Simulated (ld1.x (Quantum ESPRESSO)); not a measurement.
# Building the PAW potential for Es (BLYP, scalar-relativistic).

| Property | Result |
| --- | --- |
| Element | einsteinium |
| Generator | ld1.x (Quantum ESPRESSO) 7.5 |
| Type | PAW |
| Functional | BLYP |
| Relativity | scalar-relativistic |
| Frozen core | [Xe] 4f14 5d10 |
| Valence charge | 21 |
| Reference configuration | 5f10.5 6s2 6p6 6d0.5 7s2 7p0 |
| Partial waves | 6s (bound): rcut 1.85, rcutus 2.00 bohr; 7s (bound): rcut 1.85, rcutus 2.00 bohr; 6p (bound): rcut 2.45, rcutus 2.80 bohr; 7p (bound, empty): rcut 2.45, rcutus 2.80 bohr; 6d (bound): rcut 3.70, rcutus 5.04 bohr; 6d channel at 2.7 Ry: rcut 3.70, rcutus 5.04 bohr; 5f (bound): rcut 0.80, rcutus 1.05 bohr; 5f channel at 3.2 Ry: rcut 0.80, rcutus 1.05 bohr |
| Local potential | all-electron potential smoothed inside 4.30 bohr (lloc = -1) |
| Core correction | a·sin(br)/r model core inside 0.95 bohr |
| Augmentation charge | PSQ, inside the norm-conserving radii |

All-electron outer shells of the reference configuration (BLYP, scalar-relativistic, ld1.x):

```json
{"shell": "5p", "level (eV)": "-274.74", "outermost node (bohr)": "0.36", "outermost maximum (bohr)": "0.62"}
{"shell": "5d", "level (eV)": "-133.97", "outermost node (bohr)": "0.38", "outermost maximum (bohr)": "0.69"}
{"shell": "6s", "level (eV)": "-60.07", "outermost node (bohr)": "0.67", "outermost maximum (bohr)": "1.15"}
{"shell": "6p", "level (eV)": "-25.98", "outermost node (bohr)": "0.77", "outermost maximum (bohr)": "1.41"}
{"shell": "5f", "level (eV)": "-6.58", "outermost node (bohr)": "0.38", "outermost maximum (bohr)": "0.84"}
{"shell": "7s", "level (eV)": "-4.37", "outermost node (bohr)": "1.52", "outermost maximum (bohr)": "3.13"}
{"shell": "6d", "level (eV)": "-1.10", "outermost node (bohr)": "0.92", "outermost maximum (bohr)": "2.29"}
{"shell": "7p", "level (eV)": "-0.93", "outermost node (bohr)": "2.00", "outermost maximum (bohr)": "4.98"}
```

Question: Does the generator finish with these settings?

Answer: Yes, a potential is produced and its reference levels are reproduced.

Question: Estimate the cutoffs (Ry, on a coarse ladder) from which the occupation-weighted sum of valence levels, in a spherical-Bessel basis at the reference potential, stays within 10 and 1 mRy of its value at 400 Ry.

Answer: 180 Ry and 300 Ry.

Question: Does the potential have ghost states?

Answer: No extra level below or beside the all-electron valence levels (s, p, d, f tested).

Question: Is the overlap operator S = 1 + Σ q|β⟩⟨β| positive definite (Bessel basis up to 400 Ry)?

Answer: Yes: its lowest eigenvalue is 0.08 (p channel).

Question: Which valence shell sets the plane-wave cutoff?

Answer: 5f: its level needs 180 Ry to come within 1 mRy, against 21 Ry for 7s.

Test run stopped at test 2 of 7 (negative rho), 1 before it not solved. Not counted: 5f11 6s2 6p6 6d0 7s2 7p0 (solver errors, printed error -3809 eV).

Timing: the run behind this took 2.9 s on one thread (processor not recorded).
